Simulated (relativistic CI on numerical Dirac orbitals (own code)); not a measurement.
**Sensitivity of the levels of Th VI to α and to the nuclear radius**

These numbers are calculated, not measured: Dirac-Coulomb-Breit CI, KLI orbitals optimised for each configuration, valence Slater integrals scaled by 0.85, P86 correlation energy added to each configuration, derivatives by finite differences, QED left out (own radial code, finite nucleus).

Configuration list (outside the closed core [Xe] 4f14 5d10): 6s2 6p5, 6s2 6p4 6d, 6s 6p6, 6s2 6p4 5f, 6s2 6p4 6f, 6s2 6p4 7s. Double excitations out of closed p, d and f shells are left out; levels of such configurations are missing from the list, as are those of other unlisted configurations, and high levels can miss mixing partners.

With x = (α/α₀)² − 1 an excitation energy changes as ω = ω₀ + qx; K = 2q/ω₀ is the relative enhancement. Terms are leading LS components, so labels can repeat. The field-shift factor is F = δν/δ⟨r²⟩ for the transition from the lowest level.

Lowest level 6s2 6p5 2P°_3/2.

| Level | ω₀ (cm⁻¹) | q (cm⁻¹) | K | F (GHz/fm²) |
| --- | --- | --- | --- | --- |
| 6s2 6p5 2P°_1/2 | 70697.8 | 101100 | 2.86 | -44.6 |
| 6s2 6p4 5f 4F°_5/2 | 130884.3 | 42920 | 0.656 | -14.4 |
| 6s2 6p4 5f 4F°_7/2 | 132220.3 | 44670 | 0.676 | -14.3 |
| 6s2 6p4 5f 2D°_3/2 | 133622.8 | 42780 | 0.64 | -14 |
| 6s2 6p4 5f 4F°_9/2 | 135304.3 | 45830 | 0.677 | -13.5 |
| 6s2 6p4 5f 4D°_1/2 | 139035.8 | 42730 | 0.615 | -14 |
| 6s2 6p4 5f 2G°_9/2 | 139156.5 | 42790 | 0.615 | -13.1 |
| 6s2 6p4 5f 4G°_11/2 | 139549.6 | 43950 | 0.63 | -11.5 |
| 6s2 6p4 5f 2D°_3/2 | 145677.7 | 45380 | 0.623 | -12.2 |
| 6s2 6p4 5f 2F°_5/2 | 146542.1 | 45740 | 0.624 | -13.1 |
| 6s2 6p4 5f 2F°_7/2 | 150675.8 | 46890 | 0.622 | -13.4 |
| 6s2 6p4 5f 2F°_5/2 | 157628.0 | 47250 | 0.6 | -14.3 |
| 6s2 6p4 5f 2F°_7/2 | 158894.4 | 48340 | 0.608 | -12.8 |

At this charge configurations can still be misplaced by up to about 7 % of their energy. Levels and lines within the n = 5 or 6 shells can be off by up to 10 % or somewhat more, and those that change n by about 2 %, since core polarisation is missing. Levels that differ in their count of f electrons can be misplaced by several ten thousand cm⁻¹, since the correlation energy of f electrons is missing or only estimated; rates across such gaps can be off by orders of magnitude.
